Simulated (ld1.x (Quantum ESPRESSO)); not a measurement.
Configuration tests for curium (Cm) (TM semilocal)

ld1.x (Quantum ESPRESSO) 7.5 input, shortened:

```
&input
   title='Cm', zed=96., rel=1, dft='PBESOL', iswitch=3,
   config='[Rn] 5f7 6d1 7s2 7p0'
 /
 &inputp
   pseudotype=1, tm=.true., lloc=1,
   nlcc=.true., new_core_ps=.true.
 /
4
7S  1  0   2.00   0.00  2.80  2.80  0.0
6D  3  2   1.00   0.00  4.05  4.05  0.0
5F  4  3   7.00   0.00  1.25  1.25  0.0
6P  2  1   6.00   0.00  2.85  2.85  0.0
 &test
   configts(1)='5f7 6p6 6d1 7s2 7p0'
 /
```

Energies are relative to the spin-unpolarised reference configuration 5f7 6p6 6d1 7s2 7p0; without spin polarisation the order of configurations can differ from experiment. The frozen-core shift is the all-electron ΔE with the core orbitals held at their reference shape minus the fully relaxed ΔE.

Problem. Give the all-electron excitation energy and the error of the potential for: 5f7 6p6 6d1 7s1 7p0; 5f7 6p6 6d1 7s0 7p0; 5f7 6p6 6d0 7s0 7p0; 5f7 6p6 6d2 7s0 7p0; 5f7 6p6 6d1 7s1.5 7p0; 5f7 6p6 6d1.5 7s1.5 7p0; 5f6 6p6 6d2 7s2 7p0.

Solution.

| valence configuration | charge | ΔE all-electron (eV) | error AE − PS (meV) | frozen-core shift (meV) |
| --- | --- | --- | --- | --- |
| 5f7 6p6 6d1 7s1 7p0 | +1 | 7.178 | -7.1 | +4.2 |
| 5f7 6p6 6d1 7s0 7p0 | +2 | 19.984 | -40 | +12 |
| 5f7 6p6 6d0 7s0 7p0 | +3 | 38.690 | -16 | +25 |
| 5f7 6p6 6d2 7s0 7p0 | +1 | 9.320 | -17 | +8.0 |
| 5f7 6p6 6d1 7s1.5 7p0 | +0.5 | 2.919 | -2.1 | +1.6 |
| 5f7 6p6 6d1.5 7s1.5 7p0 | 0 | 1.278 | -1.3 | +1.6 |
| 5f6 6p6 6d2 7s2 7p0 | 0 | 6.280 | -36 | +27 |

Levels in the configuration 5f7 6p6 6d1 7s1 7p0:

```json
{"level": "5f", "all-electron (eV)": "-13.243", "pseudo (eV)": "-13.183"}
{"level": "6p", "all-electron (eV)": "-32.424", "pseudo (eV)": "-32.394"}
{"level": "6d", "all-electron (eV)": "-7.867", "pseudo (eV)": "-7.864"}
{"level": "7s", "all-electron (eV)": "-9.916", "pseudo (eV)": "-9.924"}
```

These tests converged, but a pseudo level misses the all-electron one widely, so the file describes the atom poorly there or has found another state: 5f7 6p6 6d0 7s0 7p0: empty 7p by 11.5 eV.

Timing: the calculation behind this needed 2.9 s on one thread (processor not recorded).
